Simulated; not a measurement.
The numbers below are computed, except where a source is named.
Lr72+, configuration [Ar] 3d10 4s2 4p1. Level of theory: Dirac Kohn-Sham, BLYP, spin-unpolarised, spherical densities, finite nucleus; open shells fill j = l - 1/2 first; Fermi nuclear charge, rms radius 5.95 fm (estimated from 0.836 A^(1/3) + 0.57 fm) (a radial shooting solver on a logarithmic mesh with Libxc functionals).

Unscreened Slater integrals over Kohn-Sham orbitals (cm^-1). Large and small components are both included. Empty in this configuration: 4p3/2.

F0(4p1/2,4p1/2): 841330
F0(4p1/2,4s1/2): 829210
G1(4p1/2,4s1/2): 538680
F0(4p1/2,3d5/2): 1037800
G3(4p1/2,3d5/2): 111130
F0(4p1/2,3d3/2): 1049300
G1(4p1/2,3d3/2): 108680
F0(4p1/2,4p3/2): 790730
G2(4p1/2,4p3/2): 364840
F0(4s1/2,4s1/2): 818740
F0(4s1/2,3d5/2): 1012500
G2(4s1/2,3d5/2): 104880
F0(4s1/2,3d3/2): 1022700
G2(4s1/2,3d3/2): 101760
F0(4s1/2,4p3/2): 781820
G1(4s1/2,4p3/2): 497070
F0(3d5/2,3d5/2): 1673000
F2(3d5/2,3d5/2): 862840
F4(3d5/2,3d5/2): 557660
F0(3d5/2,3d3/2): 1712200
F2(3d5/2,3d3/2): 873860
G2(3d5/2,3d3/2): 839440
G4(3d5/2,3d3/2): 542010
F0(3d5/2,4p3/2): 949630
F2(3d5/2,4p3/2): 284090
G1(3d5/2,4p3/2): 89873
G3(3d5/2,4p3/2): 92433
F0(3d3/2,3d3/2): 1755600
F2(3d3/2,3d3/2): 889770
F0(3d3/2,4p3/2): 959230
F2(3d3/2,4p3/2): 276000
G1(3d3/2,4p3/2): 89544
G3(3d3/2,4p3/2): 89568
F0(4p3/2,4p3/2): 751530
F2(4p3/2,4p3/2): 383520

The calculation behind this needed 0.13 s of wall time on one thread (processor not recorded).
